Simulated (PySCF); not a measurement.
Isomers of C8H12, mass 108.094 u with the commonest isotopes. Method: PBE0/pcSseg-1 in PySCF (dipole) on a GFN2-xTB geometry, gas phase. One conformer each, none proved a minimum here; rigid rotors.

Task: Order these by radius of gyration √(Σ m r²/M), smallest first.
A. `[CH:1]1=[CH:2]\[CH2:3][CH2:4]/[CH:5]=[CH:6]\[CH2:7][CH2:8]/1` with C1–C2–C3–C4 -73°, C2–C3–C4–C5 103°, C3–C4–C5–C6 -73°, C5–C6–C7–C8 74°
B. `[CH2:1]=[CH:2][C@H:3]([CH3:4])[CH2:5][C:6]#[C:7][CH3:8]` with C1–C2–C3–C4 -121°, C2–C3–C5–C6 -172°
C. `[CH2:1]=[CH:2][CH2:3][CH2:4][CH2:5][C:6]1=[CH:7][CH2:8]1` with C1–C2–C3–C4 -120°, C2–C3–C4–C5 180°, C3–C4–C5–C6 180°, C4–C5–C6–C7 0°
D. `[CH2:1]=[CH:2][C:3]([CH3:4])([CH3:5])[C:6]#[C:7][CH3:8]` with C1–C2–C3–C4 120°
E. `[CH2:1]=[CH:2][C@@H:3]1[CH2:4][CH:5]=[CH:6][CH2:7][CH2:8]1` with C1–C2–C3–C4 -118°, C2–C3–C4–C5 -168°, C3–C4–C5–C6 15°, C5–C6–C7–C8 17°, C6–C7–C8–C3 -48° (vinylcyclohexene)
F. `[CH3:1][CH2:2][CH2:3][C:4]1=[CH:5][CH:6]=[CH:7][CH2:8]1` with C1–C2–C3–C4 -179°, C2–C3–C4–C5 107°
G. `[CH2:1]=[CH:2][CH2:3]/[CH:4]=[CH:5]/[CH2:6][CH:7]=[CH2:8]` with C1–C2–C3–C4 117°, C2–C3–C4–C5 117°, C4–C5–C6–C7 117°, C5–C6–C7–C8 117°
H. `[CH2:1]=[CH:2]/[CH:3]=[CH:4]\[C:5](=[CH2:6])[CH2:7][CH3:8]` with C1–C2–C3–C4 179°, C3–C4–C5–C6 179°, C4–C5–C7–C8 -77°

Result: A (1.884 Å), E (2.059 Å), D (2.162 Å), H (2.214 Å), F (2.262 Å), B (2.509 Å), C (2.679 Å), G (2.723 Å).

Task: Order these by dipole moment, largest first.
A. `[CH2:1]=[CH:2][C@@H:3]1[CH2:4][CH:5]=[CH:6][CH2:7][CH2:8]1` with C1–C2–C3–C4 -118°, C2–C3–C4–C5 -168°, C3–C4–C5–C6 15°, C5–C6–C7–C8 17°, C6–C7–C8–C3 -48°
B. `[CH:1]1=[CH:2]\[CH2:3][CH2:4]/[CH:5]=[CH:6]\[CH2:7][CH2:8]/1` with C1–C2–C3–C4 -73°, C2–C3–C4–C5 103°, C3–C4–C5–C6 -73°, C5–C6–C7–C8 74°
C. `[CH2:1]=[CH:2]/[CH:3]=[CH:4]\[C:5](=[CH2:6])[CH2:7][CH3:8]` with C1–C2–C3–C4 179°, C3–C4–C5–C6 179°, C4–C5–C7–C8 -77°
D. `[CH2:1]=[CH:2][CH2:3][CH2:4][CH2:5][C:6]1=[CH:7][CH2:8]1` with C1–C2–C3–C4 -120°, C2–C3–C4–C5 180°, C3–C4–C5–C6 180°, C4–C5–C6–C7 0°
E. `[CH2:1]=[CH:2][C:3]([CH3:4])([CH3:5])[C:6]#[C:7][CH3:8]` with C1–C2–C3–C4 120°

Result: D (0.65 D), E (0.49 D), C (0.36 D), A (0.22 D), B (0.00 D).

Task: Order these by rotational constant B, largest first.
A. `[CH2:1]=[CH:2][CH2:3][CH2:4][CH2:5][C:6]1=[CH:7][CH2:8]1` with C1–C2–C3–C4 -120°, C2–C3–C4–C5 180°, C3–C4–C5–C6 180°, C4–C5–C6–C7 0°
B. `[CH2:1]=[CH:2][C@@H:3]1[CH2:4][CH:5]=[CH:6][CH2:7][CH2:8]1` with C1–C2–C3–C4 -118°, C2–C3–C4–C5 -168°, C3–C4–C5–C6 15°, C5–C6–C7–C8 17°, C6–C7–C8–C3 -48° (vinylcyclohexene)
C. `[CH2:1]=[CH:2][CH2:3]/[CH:4]=[CH:5]/[CH2:6][CH:7]=[CH2:8]` with C1–C2–C3–C4 117°, C2–C3–C4–C5 117°, C4–C5–C6–C7 117°, C5–C6–C7–C8 117°
D. `[CH2:1]=[CH:2][C@H:3]([CH3:4])[CH2:5][C:6]#[C:7][CH3:8]` with C1–C2–C3–C4 -121°, C2–C3–C5–C6 -172°
E. `[CH:1]1=[CH:2]\[CH2:3][CH2:4]/[CH:5]=[CH:6]\[CH2:7][CH2:8]/1` with C1–C2–C3–C4 -73°, C2–C3–C4–C5 103°, C3–C4–C5–C6 -73°, C5–C6–C7–C8 74°
F. `[CH2:1]=[CH:2]/[CH:3]=[CH:4]\[C:5](=[CH2:6])[CH2:7][CH3:8]` with C1–C2–C3–C4 179°, C3–C4–C5–C6 179°, C4–C5–C7–C8 -77°
G. `[CH3:1][CH2:2][CH2:3][C:4]1=[CH:5][CH:6]=[CH:7][CH2:8]1` with C1–C2–C3–C4 -179°, C2–C3–C4–C5 107°
H. `[CH2:1]=[CH:2][C:3]([CH3:4])([CH3:5])[C:6]#[C:7][CH3:8]` with C1–C2–C3–C4 120°

Result: E (2379 MHz), B (1403 MHz), H (1349 MHz), F (1280 MHz), G (1034 MHz), D (826.5 MHz), A (691.5 MHz), C (676.8 MHz).

```csv
SMILES,point group,Ia (u·Å²),Ib (u·Å²),Ic (u·Å²),κ,μa (D),μb (D),μc (D)
C=CC(C)(C)C#CC,–,185.95,374.74,449.66,-0.72,0.40,0.28,0.01
C=C[C@@H]1CC=CCC1,C1,117.27,360.31,438.68,-0.84,0.15,0.15,0.05
C=C/C=C\C(=C)CC,C1,152.57,394.87,512.58,-0.75,0.08,0.35,0.00
C=CCCCC1=CC1,C1,60.83,730.84,759.69,-0.99,0.61,0.12,0.16
C=CC/C=C/CC=C,C2,77.79,746.69,778.83,-0.99,0.00,0.19,0.00
CCCC1=CC=CC1,C1,83.99,488.97,532.87,-0.97,0.61,0.45,0.06
C=C[C@H](C)CC#CC,C1,98.64,611.46,650.71,-0.98,0.41,0.18,0.11
C1=C\CC/C=C\CC/1,C2h,192.36,212.41,362.41,0.60,0.00,0.00,0.00
```

Run times: 8 timed runs behind this (PBE0/pcSseg-1 NMR shielding; inputs of 20 atoms) took 24 s to 3.4 min of wall time each (median 37 s), on one thread of various AMD EPYC, Arm Neoverse and Intel Xeon processors (where recorded). Some hosts were shared with other jobs.
